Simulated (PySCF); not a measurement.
## Dipole moment and polarisability of Hf(C5H4CHO)Cl3

Species: Hf(C5H4CHO)Cl3, C6H5Cl3HfO (singlet state).
Structure used (PBE0-D3(BJ)/def2-SVP), in Å, numbered top down from 1:
```
atom  x, y, z in Å
Hf1    0.4925   -0.0100   -1.4506
C2    -0.8072   -0.0046    0.6832
C3    -2.2822   -0.0422    0.6323
O4    -2.9206   -1.0621    0.6571
C5     0.0452   -1.1450    0.7398
C6     1.3744   -0.6856    0.7945
C7     1.3565    0.7397    0.7818
C8     0.0138    1.1595    0.7207
H9    -2.7752    0.9600    0.5807
H10   -0.3002   -2.1777    0.7255
H11    2.2688   -1.3078    0.8209
H12    2.2322    1.3881    0.7979
H13   -0.3439    2.1881    0.6879
Cl14   2.7071   -0.0146   -2.2348
Cl15  -0.5539    1.8503   -2.4379
Cl16  -0.5416   -1.8700   -2.4327
```

Level: B3LYP/def2-SVPD (PySCF), static field, nuclei fixed, core orbitals frozen in the response. The polarisability tensor in these axes (au):

```
x   163.02   4.25  -6.83
y     4.25 141.18  -0.82
z    -6.83  -0.82 136.53
```

Task: What are the eigenvalues, a third of the trace, and Δα (Δα² = ½Σ(αi − αj)² over the three pairs)?

Result: Principal values 134.87, 140.41 and 165.45 au; mean 146.91 au = 21.77 Å³ = 24.22 × 10⁻⁴⁰ C²·m²/J; Δα = 28.22 au (19 % of the mean).

Task: What is the dipole moment, and where does it point?

Result: (2.33, 1.76, 3.45) D, 4.52 D in size, pointing from the negative to the positive side. Measured along this direction, the outermost atoms are Cl16 at the negative end and H12 at the positive end.

Task: Orientational against electronic polarisability at 400 K (dilute gas, rigid molecules)?

Result: In Gaussian units μ²/3kT = 123.20 Å³ against 21.77 Å³, a ratio of 5.66; the Debye molar polarisation (4π/3)N_A(α + μ²/3kT) is 365.7 cm³/mol, leaving out the vibrational part.

Task: What depolarisation ratio follows for Rayleigh scattering of linearly polarised light, taking the static tensor?

Result: ρ = 3Δα²/(45ᾱ² + 4Δα²) = 2388.9/(971188 + 3185.2) = 0.00245.

Task: Form Σ f/ω² (atomic units) for the 10 lowest TDDFT singlets, given as eV and f, and set it beside the mean polarisability, which is this sum over all singlets: 3.60, 0.0002; 4.37, 0.0069; 4.55, 0.0927; 4.87, 0.0128; 4.88, 0.0020; 4.93, 0.0282; 5.15, 0.0120; 5.20, 0.0250; 5.22, 0.0001; 5.33, 0.0450.

Result: They add up to 7.11 au, 4.8 % of the 146.91 au; the largest single term is 3.31 au, from the state at 4.55 eV. Terms in order: 0.01, 0.27, 3.31, 0.40, 0.06, 0.86, 0.33, 0.68, 0.00, 1.17 au. Higher excitations give the rest. The strengths listed sum to 0.225.

Task: Give the principal axes and the span of the nuclei along them.

Result: Largest value along (0.96, 0.18, -0.23), where the nuclei span 6.24 Å; middle along (-0.16, 0.98, 0.08), 4.30 Å; least along (0.24, -0.04, 0.97), 3.95 Å. The response follows the extents in order.

Task: Refractivity n − 1 of an ideal gas of it at 500 K and 1 atm, from the electronic α?

Result: N = p/kT = 1.4678 × 10¹⁹ cm⁻³, so n − 1 = 2π × N × 21.77 × 10⁻²⁴ cm³ = 2008 × 10⁻⁶ at long wavelengths.

Geometry: PBE0-D3(BJ)/def2-SVP; no solvent, vibrations or thermal averaging. Atoms past krypton carry effective core potentials; spin–orbit coupling is left out.

Timing: the TDDFT B3LYP/def2-SVPD run behind this (16 atoms in its input) needed 32 min on one thread of Intel Xeon at 2.5 GHz, with a peak memory of 1.6 GiB. The host was shared, so the time is rough.
